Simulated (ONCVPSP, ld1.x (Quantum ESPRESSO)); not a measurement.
**Hardness and transferability of assorted potentials**

Generated with ld1.x 7.5 (TM, RRKJ, ultrasoft, PAW), atompaw 4.2 or ONCVPSP 4.0.1. The cutoff is in Ry: for ld1.x and atompaw files where the sum of valence levels is converged to 10 mRy in a Bessel basis, for ONCV files where the hardest occupied wave has 1 mHa per electron of residual kinetic energy. The error is the largest all-electron minus pseudo excitation energy over each file’s own four to seven test configurations (ionisations up to +4, promotions, holes and added fractions of an electron), all of which were solved. The labels leave out finer settings (local radius, basis sizes, second energies), which also bear on the numbers. Spin-polarised tests are not counted. The rows are a selection from randomly drawn settings: files with unsolved tests, undetermined cutoffs or missed reference levels are left out.

A true bound ghost makes a file unfit for plane-wave use even where its test errors are small: the radial tests pick states by their node count and pass the ghost by.

| element | potential | cutoff (Ry) | largest error (meV) | bound ghosts |
| --- | --- | --- | --- | --- |
| O | ONCV, PBE, scalar-relativistic, rc 0.85/1.60/1.45 (spd), local smoothed, core correction yes, reference 2s2 2p4, qcut 7.6/8.3/7.1, projectors 2/2/1 | 135 | +2354 | none |
| Mg | ONCV, LDA (Perdew-Wang 92), non-relativistic, rc 0.90/0.85/0.75 (spd), local d, core correction yes, reference 2s2 2p6, qcut 16.9/17.4/11, projectors 2/1/0 | 230 | +46 | none |
| Tc | ONCV, PBE, scalar-relativistic, rc 1.75/1.65/1.50 (spd), local smoothed, core correction yes, reference 4s2 4p6 4d5 5s1, qcut 7.2/10.2/4.7, projectors 2/1/1 | 241 | -4.3 | none |
| Sn | ONCV, LDA (Perdew-Wang 92), scalar-relativistic, rc 1.05/1.65/1.30 (spd), local smoothed, core correction yes, reference 4s2 4p6 4d10 5s1 5p3, qcut 10.3/9.7/11.8, projectors 2/2/2 | 90 | -5.3 | none |
| Ta | TM, LDA (PZ), fully relativistic, rc 2.66/4.54/2.56 (spd), local s, core correction no, reference 5d3 6s1.75 6p0.25 | 25 | +121 | none |
| Pb | ONCV, PBE, scalar-relativistic, rc 1.45/1.05/1.95 (spd), local smoothed, core correction yes, reference 5s2 5p6 5d10 6s1, qcut 11/7.8/8.8, projectors 2/2/2 | 403 | +19 | none |
| Bi | TM, LDA (PZ), scalar-relativistic, rc 1.40/2.25/2.40 (spd), local p, core correction yes, reference 6s2 6p3 | 110 | -246 | d |
| Pa | ONCV, PBE, scalar-relativistic, rc 2.10/2.80/1.45/1.80 (spdf), local smoothed, core correction yes, reference 5d10 5f2 6s2 6p6 6d1.5 7s1.5, qcut 5.6/5.1/9.5/10.4, projectors 2/2/3/2 | 76 | -7.2 | s |

**Question.** Fill in the row for Mg: ONCV, PBE, scalar-relativistic, rc 0.95/0.65/0.95 (spd), local smoothed, core correction yes, reference 2s2 2p6 3s1, qcut 16.2/16.6/10.6, projectors 2/1/2.

**Answer.** cutoff 259 Ry, largest error -4.3 meV, bound ghosts: none.

Run times: 9 timed runs behind this needed 2 to 8.6 s of wall time each (median 4.3 s), on one thread (processor not recorded).
